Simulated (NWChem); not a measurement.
|  | SMILES | formula | geometry optimised at |
|---|---|---|---|
| A | [SH][SnH3] | SnH4S | PBE-D3(BJ)/def2-SVP |
| B | [OH][Be][Br] | BeHOBr | PBE0-D3(BJ)/def2-TZVP |
| C | [F][InH][Cl] | InHClF | PBE-D3(BJ)/def2-SVP |
| D | Cl[SiH2]I | SiH2ICl | PBE0/def2-SVP |

Rank by vertical ionisation energy (ΔSCF), lowest first, as NWChem gives it at B3LYP/def2-SVP; def2 core potentials past Kr. Flexible species stand in one conformer each, which need not be the lowest.

A (9.38 eV), D (10.09 eV), B (10.96 eV), C (11.26 eV)
